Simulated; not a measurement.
Input for the program:
Input:
```yaml
crystal:
  periodic: [false, false, false]
  atoms:
    - {symbol: O, position_ang: [-1.12960250, -0.84357260, -0.60285444]}
    - {symbol: Si, position_ang: [0.01662464, 0.01491771, 0.00929402]}
    - {symbol: O, position_ang: [-0.20937217, 1.55431557, 0.17648627]}
    - {symbol: O, position_ang: [1.25731395, -0.85448987, 0.36884230]}
    - {symbol: H, position_ang: [-2.00721277, -0.61189348, -0.92176481]}
    - {symbol: H, position_ang: [0.29419884, 2.30139654, 0.50774774]}
    - {symbol: H, position_ang: [2.13355472, -0.74837579, 0.74410777]}
basis:
  gaussian:
    orbitals: pc-1.json
total_charge: 1
magnetization: {spin_polarized: false}
correlation: {method: mp2}
```
The basis file holds pc-1 in the JSON format of the Basis Set Exchange.

### Question
Predict the MP2 correlation energy from MP2/pc-1.

### Answer
-0.6368 Eh

### Question
Estimate the number of basis functions that MP2/pc-1 returns for this input.

### Answer
75

### Question
Give the total energy at the level MP2/pc-1.

### Answer
-515.6972 Eh
